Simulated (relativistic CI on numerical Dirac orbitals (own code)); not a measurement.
**Crystal-field levels of Bh⁵⁺, 6d2**

Calculated by Dirac-Coulomb-Breit CI, orbitals from a KLI potential per configuration, model QED, valence Slater integrals scaled by 0.65, one configuration in a parametric crystal field (own radial code).

Field parameters in Wybourne normalisation: D3d B²₀ = −7Dσ, B⁴₀ = −14Dq − 21Dτ, B⁴₃ = −14√(10/7) Dq. The field is a parameter set, without covalency.

S and J are read from ⟨S²⟩ = S(S + 1) and ⟨J²⟩ = J(J + 1) of each level; they are not fictitious spins.

D3d, 10Dq = 30650, Dσ = -1200, Dτ = -250 cm⁻¹, the lowest 10 levels:

| E (cm⁻¹) | Degeneracy | Irrep | S | J |
| --- | --- | --- | --- | --- |
| 0.0 | 1 | A1 | 0.89 | 2.44 |
| 424 | 2 | E | 0.92 | 2.42 |
| 2161 | 2 | E | 0.83 | 2.46 |
| 11153 | 1 | A1 | 0.79 | 2.72 |
| 12222 | 2 | E | 0.97 | 3.09 |
| 14621 | 1 | A2 | 0.99 | 3.18 |
| 15396 | 2 | E | 0.43 | 3.25 |
| 19481 | 1 | A1 | 0.43 | 3.23 |
| 19607 | 2 | E | 0.35 | 3.04 |
| 32783 | 1 | A1 | 0.61 | 3.25 |

D3d, 10Dq = 30650, Dσ = -980, Dτ = -250 cm⁻¹, the lowest 16 levels:

```tsv
E (cm⁻¹)	Degeneracy	Irrep	S	J
0.0	1	A1	0.90	2.45
225	2	E	0.92	2.41
1826	2	E	0.84	2.46
10738	1	A1	0.79	2.72
12004	2	E	0.97	3.11
14079	1	A2	0.99	3.17
15392	2	E	0.42	3.25
18970	1	A1	0.41	3.24
19112	2	E	0.34	3.04
32259	1	A1	0.61	3.26
35208	1	A2	1.00	3.00
36375	2	E	0.95	2.81
36769	1	A1	0.95	2.63
37375	1	A2	0.94	3.08
38424	2	E	0.89	3.29
40234	2	E	0.95	3.13
```

D3d, 10Dq = 30650, Dσ = -760, Dτ = -250 cm⁻¹, the lowest 10 levels:

| E (cm⁻¹) | Degeneracy | Irrep | S | J |
| --- | --- | --- | --- | --- |
| 0.0 | 1 | A1 | 0.90 | 2.45 |
| 44.7 | 2 | E | 0.92 | 2.41 |
| 1519 | 2 | E | 0.85 | 2.45 |
| 10360 | 1 | A1 | 0.79 | 2.71 |
| 11819 | 2 | E | 0.98 | 3.12 |
| 13565 | 1 | A2 | 0.99 | 3.16 |
| 15415 | 2 | E | 0.42 | 3.24 |
| 18473 | 1 | A1 | 0.40 | 3.26 |
| 18650 | 2 | E | 0.33 | 3.04 |
| 31793 | 1 | A1 | 0.62 | 3.26 |

D3d, 10Dq = 30650, Dσ = -550, Dτ = -250 cm⁻¹, the lowest 10 levels:

| E (cm⁻¹) | Degeneracy | Irrep | S | J |
| --- | --- | --- | --- | --- |
| 0.0 | 2 | E | 0.92 | 2.41 |
| 108 | 1 | A1 | 0.90 | 2.45 |
| 1361 | 2 | E | 0.85 | 2.45 |
| 10149 | 1 | A1 | 0.79 | 2.71 |
| 11782 | 2 | E | 0.98 | 3.12 |
| 13211 | 1 | A2 | 0.99 | 3.15 |
| 15573 | 2 | E | 0.41 | 3.24 |
| 18121 | 1 | A1 | 0.38 | 3.27 |
| 18351 | 2 | E | 0.33 | 3.05 |
| 31513 | 1 | A1 | 0.62 | 3.27 |

D3d, 10Dq = 30650, Dσ = -330, Dτ = -250 cm⁻¹, the lowest 16 levels:

```tsv
E (cm⁻¹)	Degeneracy	Irrep	S	J
0.0	2	E	0.91	2.41
242	1	A1	0.90	2.45
1253	2	E	0.86	2.44
10000	1	A1	0.79	2.70
11801	2	E	0.99	3.13
12896	1	A2	0.99	3.14
15789	2	E	0.41	3.24
17797	1	A1	0.37	3.28
18102	2	E	0.32	3.04
31302	1	A1	0.62	3.27
34972	1	A2	1.00	3.00
36460	2	E	0.94	2.83
36596	1	A1	0.95	2.70
37497	1	A2	0.94	3.07
38440	2	E	0.92	3.24
39232	2	E	0.95	3.18
```

The free-ion ground term has S = 1. Every field shown keeps that spin.

Levels of this model without a field, named by their leading LS term (the scale mimics covalency, so terms lie below those of the real free ion): 3F_2 0, 3P_0 11484, 3F_3 14889, 3P_2 20751, 3F_4 21801, 3P_1 22539, 1G_4 35235, 3P_2 38501 cm⁻¹.
